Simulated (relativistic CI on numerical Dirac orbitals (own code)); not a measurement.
## Electric-dipole transitions in Rg⁸⁴⁺

Calculated at this level of theory: Dirac-Coulomb-Breit CI, orbitals from a KLI potential per configuration, model QED (radiative potential, 1s self-energy scaled to tabulated hydrogen-like ionisation energies up to Z = 110 and extrapolated), unscaled Slater integrals (own radial code, finite nucleus).

Configurations in the expansion (outside the closed core [Ne]): 3s2 3p6 3d9, 3s2 3p5 3d10, 3s 3p6 3d10, 3s2 3p6 3d8 4s, 3s2 3p6 3d8 4p, 3s2 3p6 3d8 4d, 3s2 3p4 3d10 4s, 3s2 3p5 3d9 4s, 3s2 3p6 3d8 4f, 3s2 3p6 3d7 4s2, 3s2 3p4 3d10 4p, 3s2 3p5 3d9 4p, 3s2 3p6 3d7 4s 4p, 3s2 3p4 3d10 4d, 3s2 3p6 3d7 4s 4d, 3s 3p5 3d10 4s, 3s2 3p6 3d8 5s, 3s2 3p5 3d9 4d, 3s2 3p6 3d7 4p2, 3s2 3p5 3d8 4s2, 3s2 3p5 3d9 4f, 3s2 3p6 3d8 5p, 3s2 3p6 3d7 4p 4d, 3s 3p5 3d10 4p, 3s 3p6 3d9 4s, 3s2 3p5 3d8 4s 4p, 3s2 3p6 3d8 5d, 3s2 3p6 3d8 5f, 3s2 3p6 3d8 5g, 3s2 3p6 3d7 4d2, 3s 3p5 3d10 4d, 3s2 3p5 3d8 4s 4d, 3s2 3p5 3d8 4p2, 3s2 3p4 3d9 4s2, 3s 3p6 3d9 4p, 3p6 3d10 4s. Levels of other configurations are missing.

```tsv
λ vac (nm)	Lower	Upper	A (s⁻¹)	gf	Branching (%)
0.18508	3s2 3p6 3d9 2D_5/2 [1]	3s2 3p5 3d9 4d 2F°_7/2 [288]	3.74e+14	1.54e+00	96.0
0.18545	3s2 3p6 3d9 2D_3/2 [2]	3s2 3p5 3d9 4d 2F°_5/2 [375]	6.00e+14	1.86e+00	98.1
0.19557	3s2 3p6 3d9 2D_3/2 [2]	3s2 3p6 3d8 4f 2F°_5/2 [306]	7.52e+14	2.59e+00	99.9
0.19591	3s2 3p6 3d9 2D_5/2 [1]	3s2 3p6 3d8 4f 2D°_5/2 [220]	2.16e+15	7.46e+00	99.9
0.19599	3s2 3p6 3d9 2D_5/2 [1]	3s2 3p6 3d8 4f 2F°_7/2 [218]	2.20e+15	1.01e+01	99.9
0.19612	3s2 3p6 3d9 2D_5/2 [1]	3s2 3p6 3d8 4f 2P°_3/2 [217]	2.10e+15	4.85e+00	99.9
0.19623	3s2 3p6 3d9 2D_3/2 [2]	3s2 3p6 3d8 4f 2D°_3/2 [305]	1.72e+15	3.96e+00	99.9
0.19625	3s2 3p6 3d9 2D_3/2 [2]	3s2 3p6 3d8 4f 2F°_5/2 [304]	1.18e+15	4.08e+00	99.9
0.20868	3s2 3p6 3d9 2D_5/2 [1]	3s2 3p6 3d8 4f 2F°_7/2 [153]	1.00e+15	5.23e+00	99.9
0.20869	3s2 3p6 3d9 2D_3/2 [2]	3s2 3p6 3d8 4f 2P°_1/2 [246]	2.60e+15	3.39e+00	100.0
0.20873	3s2 3p6 3d9 2D_3/2 [2]	3s2 3p6 3d8 4f 2D°_3/2 [245]	2.30e+15	6.00e+00	98.7
0.20881	3s2 3p6 3d9 2D_3/2 [2]	3s2 3p6 3d8 4f 2F°_5/2 [244]	8.64e+14	3.39e+00	98.6
0.20883	3s2 3p6 3d9 2D_3/2 [2]	3s2 3p6 3d8 4f 2F°_5/2 [243]	1.24e+15	4.85e+00	99.3
0.20912	3s2 3p5 3d10 2P°_3/2 [3]	3s2 3p5 3d9 4f 2D_5/2 [367]	1.83e+15	7.19e+00	99.3
0.20924	3s2 3p6 3d9 2D_5/2 [1]	3s2 3p6 3d8 4f 2F°_7/2 [152]	1.08e+15	5.65e+00	99.9
0.20926	3s2 3p6 3d9 2D_5/2 [1]	3s2 3p6 3d8 4f 2D°_5/2 [151]	1.78e+15	7.02e+00	100.0
0.20936	3s2 3p5 3d10 2P°_3/2 [3]	3s2 3p5 3d9 4f 2P_3/2 [366]	1.84e+15	4.83e+00	99.4
0.20987	3s2 3p5 3d10 2P°_3/2 [3]	3s2 3p5 3d9 4f 2P_1/2 [362]	1.81e+15	2.39e+00	99.4
0.21010	3s2 3p6 3d9 2D_5/2 [1]	3s2 3p6 3d8 4f 2P°_3/2 [148]	6.53e+14	1.73e+00	99.9
0.24385	3s2 3p6 3d9 2D_5/2 [1]	3s2 3p5 3d9 4s 2D°_5/2 [40]	2.66e+14	1.42e+00	99.8
0.24511	3s2 3p6 3d9 2D_5/2 [1]	3s2 3p5 3d9 4s 2F°_7/2 [36]	2.16e+14	1.56e+00	99.1
1.0061	3s2 3p6 3d8 4p 4D°_7/2 [10]	3s2 3p6 3d8 4d 4P_5/2 [66]	3.76e+13	3.43e+00	93.2
1.0151	3s2 3p6 3d8 4p 2G°_9/2 [11]	3s2 3p6 3d8 4d 2H_11/2 [63]	2.73e+13	5.06e+00	99.7
1.0551	3s2 3p6 3d8 4s 2F_7/2 [6]	3s2 3p6 3d8 4p 2D°_5/2 [51]	3.33e+13	3.33e+00	82.9
1.0571	3s2 3p6 3d8 4s 4F_9/2 [5]	3s2 3p6 3d8 4p 2F°_7/2 [48]	1.52e+13	2.04e+00	42.0
1.0671	3s2 3p6 3d8 4s 4F_9/2 [5]	3s2 3p6 3d8 4p 4F°_9/2 [46]	1.71e+13	2.92e+00	63.4
1.0704	3s2 3p6 3d8 4s 2D_5/2 [7]	3s2 3p6 3d8 4p 2F°_7/2 [49]	2.10e+13	2.88e+00	82.0
1.0748	3s2 3p6 3d8 4s 4F_7/2 [16]	3s2 3p6 3d8 4p 4G°_9/2 [85]	2.43e+13	4.21e+00	99.7
1.0754	3s2 3p6 3d8 4s 4F_9/2 [5]	3s2 3p6 3d8 4p 4G°_11/2 [44]	2.42e+13	5.04e+00	100.0
1.0777	3s2 3p6 3d8 4s 2G_9/2 [20]	3s2 3p6 3d8 4p 2H°_11/2 [95]	2.42e+13	5.05e+00	100.0
```

Terms are leading LS components. Brackets give the number of a level in order of energy, since labels repeat. The list gives strong lines, with weight on those to low levels, without lines whose two gauges differ by over a factor of 2.5, among the lowest 400 of 5304 levels, so that lines to higher ones, which can be the strongest, are missing. Levels whose partners in the same complex of configurations lie outside the list can be far off, and so can their lines. Rates are taken at the computed energies, electric ones in the length gauge.

At this charge energies of transitions that change n are usually good to better than 1 %, and those within a shell (Δn = 0) to a few per cent.

LS names give the leading component of a level, which can be under half, so a name can repeat, a term be missing and a line seem to break the LS rules.

Cost: the calculation behind this took 8.4 s of wall time on one thread (processor not recorded).
